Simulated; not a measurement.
Species: Pb4+. Configuration: [Xe] 4f14 5d9.5 5f0.5 (fractional occupations, a model configuration).

All-electron calculation, scalar-relativistic Kohn-Sham, B86b exchange with PBE correlation, spin-polarised, spherical densities, point nucleus; open shells are filled with parallel spins first (spin-orbit coupling, left out, can overturn this in heavy ions). Program: a radial shooting solver on a logarithmic mesh with Libxc functionals.

Energy parts (eV):
total: -568147.72
kinetic: 642418.52
electron-nucleus: -1415226.19
Hartree: 215175.77
exchange-correlation: -10515.84

Orbitals (lengths in bohr, moments of r in powers of bohr):
orbital	occ.	eigenvalue (eV)	<r^4>
1s down	1	-88191.71	3.529e-07
1s up	1	-88191.70	3.529e-07
2s up	1	-15811.28	0.00005094
2s down	1	-15811.23	0.00005094
2p up	3	-13565.77	0.00004234
2p down	3	-13565.73	0.00004234
3s up	1	-3830.223	0.001828
3s down	1	-3830.197	0.001828
3p up	3	-3186.513	0.002042
3p down	3	-3186.485	0.002042
3d up	5	-2530.811	0.001568
3d down	5	-2530.768	0.001568
4s up	1	-902.4850	0.03990
4s down	1	-902.4307	0.03990
4p up	3	-691.5689	0.05366
4p down	3	-691.5195	0.05366
4d up	5	-447.6575	0.07216
4d down	5	-447.6014	0.07213
5s up	1	-189.3324	0.9472
5s down	1	-189.0113	0.9446
4f up	7	-178.3891	0.1185
4f down	7	-178.3162	0.1182
5p up	3	-130.7884	1.667
5p down	3	-130.3824	1.661
5d up	5	-64.9539	5.099
5d down	4.5	-64.4338	5.062
5f up	0.5	-19.9749	151.2

The highest occupied level is 5f up at -19.975 eV. Summed over all electrons, <r^2> = 37.33 bohr^2, which gives a Langevin (diamagnetic) susceptibility term of -29.6 x 10^-6 cm^3/mol. The density falls to 0.001 e/bohr^3 at r = 3.44 bohr.

Time and hardware: the run behind this took 0.33 s on one thread (processor not recorded).
